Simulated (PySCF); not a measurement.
B3LYP has the VWN-RPA correlation part, as in Gaussian. 

Cartesian coordinates (Å):
```xyz
21

Ti    -0.0489    -1.1261    -1.3844
O     -0.4465    -2.6395    -0.4854
C     -1.5465    -3.3015     0.0743
H     -2.4974    -2.7447    -0.1010
H     -1.4163    -3.4214     1.1750
H     -1.6576    -4.3204    -0.3641
O     -1.5799    -0.2700    -1.7654
C     -2.3379     0.8139    -2.2068
H     -1.9490     1.7773    -1.8005
H     -3.3973     0.7102    -1.8761
H     -2.3362     0.8844    -3.3199
O      0.9927    -0.0834    -0.3553
C      1.5937     0.0804     0.8969
H      1.5246    -0.8479     1.5111
H      1.1077     0.9073     1.4652
H      2.6717     0.3386     0.7830
O      0.8799    -1.5088    -2.8849
C      2.0808    -1.2393    -3.5469
H      2.6843    -2.1694    -3.6683
H      2.7029    -0.4979    -2.9907
H      1.8891    -0.8286    -4.5659
```
Charge 0, multiplicity 1.

Problem. Predict the dipole moment, charge on the central atom (meta-Löwdin), total energy, charge on the central atom (Mulliken) and HOMO–LUMO gap from PySCF with B3LYP-D3(BJ)/def2-TZVP // BP86-D3(BJ)/def2-SVP.

Solution. 
| Property | Result |
|---|---|
| dipole moment | 1.27 D |
| charge on the central atom (meta-Löwdin) | 1.41 e |
| total energy | -1310.4405 Ha |
| charge on the central atom (Mulliken) | 1.57 e |
| HOMO–LUMO gap | 6.20 eV |
